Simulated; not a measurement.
Reactions of C2H8ClNSi (`CN[SiH2]CCl`).

Calculated with an electronic-structure code (gas phase, PBE0-D4/def2-TZVP geometries, no zero-point term in ΔE). CCSD(T)/CBS is the MP2 limit (def2-TZVPP, def2-QZVPP) plus CCSD(T) − MP2 in def2-TZVPP, frozen cores. This one scheme is used for every species. DFT in def2-TZVPP. Elements past krypton have def2 core potentials. For Ga, Sn outer-core shells are correlated without core-valence functions, which leaves a few kJ/mol of doubt a bond. Scalar relativity is left out up to krypton. One conformer a species, not always the lowest. Close contacts that the SMILES don't draw, and that count in the energies: Ga···Cl 2.76 Å in `ClC[SiH2][GaH2]`.

| reaction | PBE-D4 (eV) | CCSD(T)/CBS(def2) (eV) |
| --- | --- | --- |
| `CN[SiH2]CCl` + `[CH3][SnH2][GaH2]` → `CN[SiH2][GaH2]` + `[CH3][SnH2][CH2]Cl` | 0.62 | 0.65 |
| `CN[SiH2]CCl` + `SS` → `CSS` + `N[SiH2]CCl` | -0.46 | -0.46 |
| `CN[SiH2]CCl` + NH₃ → `N[SiH2]CCl` + CH₃NH₂ | 0.04 | 0.04 |
| `CN[SiH2]CCl` + `[SiH3][GaH2]` → `ClC[SiH2][GaH2]` + `CN[SiH3]` | -0.01 | 0.00 |
| `CN[SiH2]CCl` + `OC[SiH2]O` → `COC[SiH2]O` + `N[SiH2]CCl` | 0.02 | 0.01 |
| `CN[SiH2]CCl` + CH₃NH₂ → `CN[SiH2]NC` + `CCl` | -0.63 | -0.68 |
| `CN[SiH2]CCl` + HCl → `ClC[SiH2]Cl` + CH₃NH₂ | -0.50 | -0.47 |
| `CN[SiH2]CCl` + `C1=C[SiH2]1` → `ClCC1=C[SiH2]1` + `CN[SiH3]` | 0.21 | 0.26 |

Largest T1 diagnostic: 0.013, for `[SiH3][GaH2]`.

Wall-clock times of runs on species here (2 to 15 atoms): PBE-D4/def2-TZVPP single point (20 runs), 0.25 to 5.5 s each on 2 to 4 threads; PBE0-D4/def2-TZVP vibrational analysis (17 runs), 1.5 s to 4.2 min each on 2 to 4 threads, plus one NVIDIA H100 GPU for one of the runs. They ran on various AMD EPYC, Arm Neoverse and Intel Xeon processors (where recorded). Some hosts and some GPUs were shared, and the program was a development build.
